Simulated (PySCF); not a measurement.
Ligand exchange on a metal centre used in film growth or etching (W OH-CH3). Isolated molecules, 0 K electronic values unless said otherwise. One relaxed conformer stands for each flexible species; it need not be the lowest.

The LUMO from two functionals at the same geometries (BP86-D3(BJ)/def2-SVP), both in PySCF: PBE-D3(BJ)/def2-TZVP and TPSSh-D3(BJ)/def2-TZVP. 

```
species                                     PBE-D3(BJ)/def2-TZVP (eV)  TPSSh-D3(BJ)/def2-TZVP (eV)
------------------------------------------  -------------------------  ---------------------------
0 of 6 OH replaced by CH3                                       -3.47                        -3.18
2 of 6 OH replaced by CH3 ([W(OH)4(CH3)2])                      -2.93                        -2.57
3 of 6 OH replaced by CH3 ([W(OH)3(CH3)3])                      -2.65                        -2.27
5 of 6 OH replaced by CH3 ([W(OH)(CH3)5])                       -2.85                        -2.43
```

Over these rows, drawn at random from the members with no instability flagged (it was tested for open shells, ions and some series alone), PBE minus TPSSh-D3(BJ): mean -0.36 eV, from -0.42 eV to -0.29 eV.
